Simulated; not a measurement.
The gradient vanishes at this geometry of GeH5 (point group D5h).

```xyz
6

Ge     0.0000     0.0000     0.0000
H      1.6674     0.0000     0.0000
H      0.5154     1.5861     0.0000
H     -1.3490     0.9801     0.0000
H     -1.3490    -0.9801     0.0000
H      0.5154    -1.5861     0.0000
```
Charge 0, spin multiplicity 2.

**Question.** Minimum or saddle, according to frozen-core CCSD(T)/def2-TZVP, unrestricted?

**Answer.** Saddle of order 5, 1738i, 1738i, 976i, 976i cm⁻¹. Harmonic wavenumbers (cm⁻¹): 1738i, 1738i, 976i, 976i, 445i, 545, 545, 1228, 1228, 1566, 1567, 1686. The lowest imaginary mode moves mainly H4, H5, H6, H3. Stepping along it and relaxing lowers the energy by 545.7 kJ/mol: it ends as separated GeH4 + H (closest contact H2···H6 4.0 Å), SMILES [GeH4].[H], and the point group is then C2v (very flat minimum (lowest mode 9i cm⁻¹; its symmetry is not resolved)). At the final point <S²> of the reference = 0.75. At the first point: <S²> of the reference determinant is 1.91 against 0.75 for a pure state, so the energy is that of a mixture of spin states. At the end point: Which piece holds the spin is not read from the run. At the end point: Distances between the pieces and their soft modes are only loosely converged.
